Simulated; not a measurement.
Gas-phase electronic energies from the program, PBE0-D4/def2-TZVP geometries. CCSD(T)/CBS adds triple-zeta CCSD(T) − MP2 to the extrapolated MP2 energy (def2 sets, frozen cores). DFT in def2-TZVPP. For Se, Ti outer-core shells are correlated without core-valence functions, which leaves a few kJ/mol of doubt a bond. Scalar relativity is left out up to krypton. One conformer a species, not always the lowest.

Consider the ligand exchange at a Ti–O bond: `CC[O][Ti]([F])([F])[F]` + H₂Se → `[F][Ti]([F])([F])[SeH]` + `CCO`.

| level | ΔE (kcal/mol) | difference from CCSD(T)/CBS |
| --- | --- | --- |
| PBE-D4 | 11.5 | -1.8 |
| r2SCANh-D4 | 12.3 | -1.0 |
| ωB97M-V | 13.5 | 0.2 |
| B2PLYP | 13.5 | 0.2 |
| PBE-QIDH | 12.5 | -0.8 |
| PBE | 11.3 | -2.0 |
| revPBE | 10.9 | -2.4 |
| r2SCAN | 12.1 | -1.2 |
| r2SCANh | 12.1 | -1.2 |
| CAM-B3LYP | 15.7 | 2.4 |
| LC-ωPBE | 14.8 | 1.5 |
| CCSD(T)/def2-SVP | 20.9 | 7.6 |
| MP2/def2-TZVPP | 13.5 | 0.2 |
| CCSD/def2-TZVPP | 15.2 | 1.9 |
| HF/CBS(def2) | 16.5 | 3.2 |
| CCSD/CBS(def2) | 14.2 | 0.9 |
| CCSD(T)/CBS | 13.3 | 0 |

Largest T1 diagnostic among the species: 0.023, so the coupled-cluster value is less sure than usual.

Leaving LDA and LC-ωPBE aside and taking each functional with its dispersion term where it has one, the values, not all of them listed here, spread over 4.4 kcal/mol, from PBE-D4 to CAM-B3LYP-D4. LDA lies +1.6 kcal/mol from PBE without D4. From BLYP to BHLYP (50 % exact exchange), in def2-TZVPP and without D4, ΔE moves by +1.2 kcal/mol.

CCSD(T)/CBS has its own doubt, a few kJ/mol and more with outer-core shells, so smaller differences from it don't rank the levels.

Wall-clock times of runs on species here (3 to 12 atoms): PBE-D4/def2-TZVPP single point (4 runs), 0.8 to 2.5 s each on 2 to 4 threads, plus one NVIDIA H100 GPU for one of the runs; PBE0-D4/def2-TZVP vibrational analysis (4 runs), 4.5 s to 2.6 min each on 2 to 4 threads, plus one NVIDIA H100 GPU for one of the runs. They ran on AMD EPYC 7R13 or Arm Neoverse V2 (where recorded). Some hosts and some GPUs were shared, and the program was a development build.
